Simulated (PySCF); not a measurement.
EPR parameters of C5H7O2S

Species: C₅H₇O₂S (doublet state).
Atom-mapped SMILES: `[CH3:1][C@H:2]1[CH:3]=[CH:4][CH:5][S:6]1(=[O:7])=[O:8]` (hydrogens: H9, H10, H11 on C1; H12 on C2; H13 on C3; H14 on C4; H15 on C5)

Computed, not measured: PySCF, UKS B3LYP, pcH-1 on C H O S, non-relativistic, mean-field spin-orbit, GIAO. The structure is a single GFN2-xTB conformer in the gas phase; no vibrational or solvent corrections. The geometry wasn't refined by DFT: couplings that depend on bond lengths, twists or pyramidal angles can differ widely from those at the functional's own minimum. No stability test was run, so a lower SCF solution isn't excluded. ⟨S²⟩ is 0.774 where a pure state has 0.75.

```json
{
 "g1, g2, g3": "2.00187, 2.00224, 2.00274",
 "g_iso": "2.00228",
 "Form of g": "rhombic: the two nearest values differ by 42 % of g3 − g1",
 "⟨S²⟩": "0.7740 (exact 0.7500)",
 "α and β electrons": "35, 34"
}
```

Isotropic coupling and dipolar principal values T1 to T3, in G; ρ(0) is the spin density at the nucleus (MHz turned into gauss with g_iso; 10 G = 1 mT):

```json
{"atom": "C1", "isotope": "13C", "a_iso": "5.8", "of which spin–orbit": "0.0", "T1": "-0.6", "T2": "-0.5", "T3": "1.1", "Mulliken spin population": "0.01", "ρ(0) (bohr⁻³)": "0.0145"}
{"atom": "C2", "isotope": "13C", "a_iso": "-8.3", "of which spin–orbit": "0.0", "T1": "-0.5", "T2": "0.1", "T3": "0.4", "Mulliken spin population": "-0.05", "ρ(0) (bohr⁻³)": "-0.0206"}
{"atom": "C3", "isotope": "13C", "a_iso": "20.3", "of which spin–orbit": "0.0", "T1": "-18.8", "T2": "-18.2", "T3": "37.0", "Mulliken spin population": "0.66", "ρ(0) (bohr⁻³)": "0.0507"}
{"atom": "C4", "isotope": "13C", "a_iso": "-16.0", "of which spin–orbit": "0.0", "T1": "-9.6", "T2": "4.1", "T3": "5.6", "Mulliken spin population": "-0.24", "ρ(0) (bohr⁻³)": "-0.0400"}
{"atom": "C5", "isotope": "13C", "a_iso": "21.2", "of which spin–orbit": "0.0", "T1": "-17.6", "T2": "-17.1", "T3": "34.6", "Mulliken spin population": "0.60", "ρ(0) (bohr⁻³)": "0.0528"}
{"atom": "S6", "isotope": "33S", "a_iso": "-0.8", "of which spin–orbit": "0.0", "T1": "-0.8", "T2": "-0.1", "T3": "0.9", "Mulliken spin population": "-0.02", "ρ(0) (bohr⁻³)": "-0.0064"}
{"atom": "O7", "isotope": "17O", "a_iso": "-1.1", "of which spin–orbit": "0.0", "T1": "-4.0", "T2": "1.8", "T3": "2.1", "Mulliken spin population": "0.03", "ρ(0) (bohr⁻³)": "0.0051"}
{"atom": "O8", "isotope": "17O", "a_iso": "-1.1", "of which spin–orbit": "0.0", "T1": "-4.1", "T2": "1.9", "T3": "2.2", "Mulliken spin population": "0.03", "ρ(0) (bohr⁻³)": "0.0051"}
{"atom": "H9", "isotope": "1H", "a_iso": "-0.6", "of which spin–orbit": "0.0", "T1": "-0.8", "T2": "-0.7", "T3": "1.5", "Mulliken spin population": "0.00", "ρ(0) (bohr⁻³)": "-0.0004"}
{"atom": "H10", "isotope": "1H", "a_iso": "-0.2", "of which spin–orbit": "0.0", "T1": "-0.8", "T2": "-0.6", "T3": "1.4", "Mulliken spin population": "0.00", "ρ(0) (bohr⁻³)": "-0.0001"}
{"atom": "H11", "isotope": "1H", "a_iso": "1.5", "of which spin–orbit": "0.0", "T1": "-0.5", "T2": "-0.4", "T3": "0.9", "Mulliken spin population": "0.00", "ρ(0) (bohr⁻³)": "0.0010"}
{"atom": "H12", "isotope": "1H", "a_iso": "25.8", "of which spin–orbit": "0.0", "T1": "-1.2", "T2": "-0.8", "T3": "2.0", "Mulliken spin population": "0.03", "ρ(0) (bohr⁻³)": "0.0162"}
{"atom": "H13", "isotope": "1H", "a_iso": "-15.4", "of which spin–orbit": "0.0", "T1": "-9.0", "T2": "-0.2", "T3": "9.2", "Mulliken spin population": "-0.03", "ρ(0) (bohr⁻³)": "-0.0097"}
{"atom": "H14", "isotope": "1H", "a_iso": "5.2", "of which spin–orbit": "0.0", "T1": "-1.7", "T2": "-0.3", "T3": "2.0", "Mulliken spin population": "0.01", "ρ(0) (bohr⁻³)": "0.0032"}
{"atom": "H15", "isotope": "1H", "a_iso": "-14.7", "of which spin–orbit": "0.0", "T1": "-8.5", "T2": "-0.3", "T3": "8.8", "Mulliken spin population": "-0.03", "ρ(0) (bohr⁻³)": "-0.0092"}
```

Largest spin populations (Mulliken): C3 (+0.66), C5 (+0.60) and C4 (-0.24). The positive populations add up to 1.37 and the negative ones to -0.37, together 2S = 1. The angles at C3 add up to 360.0°, so it is planar; its axial dipolar tensor and the negative coupling of its proton fit spin in a p orbital normal to that plane.

Axes: g2 points within 12° of the C3–H13 bond.

Under fast tumbling the dipolar parts average out, and these isotropic splittings remain: 1 × 1H (H12, I = 1/2, 2 lines) with 2.58 mT, 1 × 1H (H13, I = 1/2, 2 lines) with 1.54 mT, 1 × 1H (H15, I = 1/2, 2 lines) with 1.47 mT and 1 × 1H (H14, I = 1/2, 2 lines) with 0.52 mT.

The 13C coupling of C5 (59.3 MHz) shows only in satellite lines or after enrichment, since that isotope makes up about 1.07 % of natural carbon.

The spin density at the nucleus, in bohr⁻³, is negative for C4 (-0.0400), C2 (-0.0206) and H13 (-0.0097), for instance. A restricted open-shell determinant has no negative spin density anywhere; here it arises because α and β orbitals differ (spin polarisation).

On one thread, Arm Neoverse V2 (aarch64), no GPU, on a shared host, this took 1.8 min wall (grids of density and orbitals included) and 0.96 GiB of memory at its peak.
